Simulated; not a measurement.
Reactions of `O[Si]([SiH3])(Cl)Cl`.

Calculated with an electronic-structure code (gas phase, PBE0-D4/def2-TZVP geometries, no zero-point term in ΔE). CCSD(T)/CBS adds triple-zeta CCSD(T) − MP2 to the extrapolated MP2 energy (def2 sets, frozen cores). This one scheme is used for every species, atoms too. DFT in def2-TZVPP. B3LYP here is the variant with VWN-RPA as its local correlation; programs differ in this. No spin–orbit coupling; open shells (•) take unrestricted orbitals. Spin–orbit coupling would lower the free atoms: a little for Cl, O, Si. For Ge outer-core shells are correlated without core-valence functions, so the limit isn't a true one: a few kJ/mol of doubt a bond, and 10 to 20 or more in all where bonds break to atoms. Scalar relativity is left out up to krypton. One conformer a species, not always the lowest.

| reaction | CCSD(T)/CBS(def2) (kJ/mol) |
| --- | --- |
| `O[Si]([SiH3])(Cl)Cl` + H₂ → `O[SiH]([SiH3])Cl` + HCl | 90 |
| `O[Si]([SiH3])(Cl)Cl` + CH₃OH → `CO[Si]([SiH3])(Cl)Cl` + H₂O | -10 |
| `O[Si]([SiH3])(Cl)Cl` + H–F → `O[Si](F)(Cl)Cl` + SiH₄ | -143 |
| `O[Si]([SiH3])(Cl)Cl` + `O[SiH](Cl)[O][GeH3]` → `O[SiH](Cl)[Si](O)(Cl)Cl` + `[SiH3][O][GeH3]` | ? |
| `O[Si]([SiH3])(Cl)Cl` + H₂S → `O[Si]([SiH3])(S)Cl` + HCl | 40 |
| `O[Si]([SiH3])(Cl)Cl` → `Cl[Si]Cl` + `O[SiH3]` | 171 |
| `O[Si]([SiH3])(Cl)Cl` → 2 Cl• + 4 H• + O• + 2 Si• | ? |
| `O[Si]([SiH3])(Cl)Cl` + `CC1OB1O` → `C[Si](O)([SiH3])Cl` + `OB1OC1Cl` | 125 |
| `O[Si]([SiH3])(Cl)Cl` + `C[Si](N)(N)[SiH3]` → `C[Si]([SiH3])(Cl)Cl` + `N[Si](N)(O)[SiH3]` | -17 |
| `O[Si]([SiH3])(Cl)Cl` + `N[Si](O)([SiH3])O[SiH3]` → `O[Si](Cl)(Cl)O[SiH3]` + `N[Si](O)([SiH3])[SiH3]` | ? |

(1) Fill in the missing values. (Best estimate.)

Largest T1 diagnostic: 0.014, for `OB1OC1Cl`.

## Answers

(1) The calculation gave: `O[Si]([SiH3])(Cl)Cl` + `O[SiH](Cl)[O][GeH3]` → `O[SiH](Cl)[Si](O)(Cl)Cl` + `[SiH3][O][GeH3]`: +46.4 kJ/mol; `O[Si]([SiH3])(Cl)Cl` → 2 Cl• + 4 H• + O• + 2 Si•: +2982.3 kJ/mol; `O[Si]([SiH3])(Cl)Cl` + `N[Si](O)([SiH3])O[SiH3]` → `O[Si](Cl)(Cl)O[SiH3]` + `N[Si](O)([SiH3])[SiH3]`: +13.4 kJ/mol.

Wall times of runs on species here (2 to 15 atoms): PBE0-D4/def2-TZVPP single point (26 runs), 0.05 to 19 s each on 2 to 4 threads, plus one NVIDIA H100 GPU for 6 of the runs; CCSD(T)/def2-TZVPP single point (26 runs), 0.1 s to 4.4 min each on 2 to 4 threads, plus one NVIDIA H100 GPU for 7 of the runs; PBE0-D4/def2-TZVP relaxation (26 runs), 0.15 s to 3 min each on 2 to 4 threads, plus one NVIDIA H100 GPU for 7 of the runs; PBE0-D4/def2-TZVP vibrational analysis (18 runs), 0.15 s to 3.6 min each on 2 to 4 threads. They ran on various AMD EPYC, Arm Neoverse and Intel Xeon processors (where recorded). Some hosts and some GPUs were shared, and the program was a development build.
